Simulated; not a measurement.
Reactions of `F[CH]([AlH2])[SiH3]`.

Calculated with an electronic-structure code (gas phase, PBE0-D4/def2-TZVP geometries, no zero-point term in ΔE). CBS: MP2 limit from def2 TZ/QZ plus the TZ coupled-cluster correction, frozen cores. This one scheme is used for every species. Functionals use def2-TZVPP. def2 core potentials past Kr. For As, Sb, Sn outer-core shells are correlated without core-valence functions, which leaves a few kJ/mol of doubt a bond. Scalar relativity is left out up to krypton. Each species was taken in one conformer, which may not be the lowest.

```tsv
reaction	CCSD(T)/CBS(def2) (kJ/mol)
`F[CH]([AlH2])[SiH3]` + HCl → `FC([SiH3])Cl` + `[AlH3]`	?
`F[CH]([AlH2])[SiH3]` + `[SH][SnH3]` → `[AlH2][S][SnH3]` + `FC[SiH3]`	-143
`F[CH]([AlH2])[SiH3]` + `N[AsH][SiH3]` → `F[CH]([AlH2])[SiH2][SiH3]` + `N[AsH2]`	23
`F[CH]([AlH2])[SiH3]` + `OC([SiH3])S` → `[SiH3]OC([SiH3])S` + `F[CH2][AlH2]`	-108
`F[CH]([AlH2])[SiH3]` + `[O]1[AlH][SiH2]1` → `[SiH3][SiH]1[O][AlH]1` + `F[CH2][AlH2]`	?
`F[CH]([AlH2])[SiH3]` + `CBN[SiH3]` → `CBN([SiH3])[SiH3]` + `F[CH2][AlH2]`	-46
`F[CH]([AlH2])[SiH3]` + `CNBF` → `FBN[SiH3]` + `C[CH](F)[AlH2]`	?
`F[CH]([AlH2])[SiH3]` + `[F][SbH][SH]` → `[F][SbH][AlH2]` + `FC([SiH3])S`	42
`F[CH]([AlH2])[SiH3]` + CH₃SH → `C[S][AlH2]` + `FC[SiH3]`	-126
`F[CH]([AlH2])[SiH3]` + CH₄ → `C[CH](F)[AlH2]` + SiH₄	34
```

Fill in the missing values. (Estimate.)

Computed: `F[CH]([AlH2])[SiH3]` + HCl → `FC([SiH3])Cl` + `[AlH3]`: +48.6 kJ/mol; `F[CH]([AlH2])[SiH3]` + `[O]1[AlH][SiH2]1` → `[SiH3][SiH]1[O][AlH]1` + `F[CH2][AlH2]`: -12.2 kJ/mol; `F[CH]([AlH2])[SiH3]` + `CNBF` → `FBN[SiH3]` + `C[CH](F)[AlH2]`: -90.1 kJ/mol.

Largest T1 diagnostic: 0.016, for `[SiH3][SiH]1[O][AlH]1`.

Wall-clock times of runs on species here (2 to 15 atoms): PBE0-D4/def2-TZVPP single point (27 runs), 0.2 to 9.5 s each on 2 to 4 threads, plus one NVIDIA H100 GPU for one of the runs; PBE0-D4/def2-TZVP vibrational analysis (25 runs), 1.5 s to 3.5 min each on 2 to 4 threads, plus one NVIDIA H100 GPU for one of the runs. They ran on various AMD EPYC, Arm Neoverse and Intel Xeon processors (where recorded). Some hosts and some GPUs were shared, and the program was a development build.
